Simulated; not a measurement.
Someone proposes this structure and relaxes it. Mo(O)F4 (intended: bonds Mo1–O2, Mo1–F3, Mo1–F4, Mo1–F5, Mo1–F6), bond Mo1-F4 stretched by 1.4 A.

```xyz
6

Mo     0.0803    -0.2568    -0.0236
O      1.1652    -0.8778     0.9938
F     -1.1034     0.4207    -1.1337
F      0.0362     2.6423     1.2832
F      1.0420    -0.5242    -1.4977
F     -1.2205    -1.4041     0.3779
```
Charge 0, spin multiplicity 3.

Calculation: B3LYP (VWN5)/def2-TZVP with def2 ECPs, unrestricted.

After 17 energy evaluations the energy has fallen by 51.2 kcal/mol and it ends as a complex of F3MoO + F (closest contact F3···F4 2.2 Å). The end point (Cs): first-order saddle, 51i cm⁻¹. The lowest imaginary mode moves mainly F3, O2, F4. The symmetry of the start probably held the run here.
Displaced along the imaginary mode, the structure relaxes by a further 15.7 kcal/mol and now the intended bonds are there. Newly counted as bonds: Mo1–F4 (3.09 → 2.04 Å). The end point (Cs): minimum.

Final geometry:
```xyz
6

Mo     0.1774    -0.1585     0.0651
O      1.5755    -0.3327     0.9232
F      0.0372     1.6318    -0.9019
F     -1.0143     1.3470     0.7530
F      0.3629    -1.0359    -1.5727
F     -1.0596    -1.4212     0.6668
```

Another start of this set ends 13.1 kcal/mol lower at this level (same bonds; that end against this one: Mo–O 1.86 against 1.65 Å; F–Mo 1.81/1.85/1.88 against 1.87/2.04 Å; sorted bond angles differing by up to 30°, perhaps another electronic state; Cs). At the end point <S²> = 2.01. Spin–orbit coupling is left out, which matters for heavy atoms. The multiplicity was held at 3; other spin states were not compared, and one may lie lower. At the first point: Which piece holds the spin is not read from the run. Bonds are judged by distance (1.2 times the sum of covalent radii, 1.32 for bridging hydrogen, 1.5 where pieces are held stiffly; atoms across a flat four-ring of two O, N, S or halogen bridges, and doubly bridged s-block atoms, are not joined).
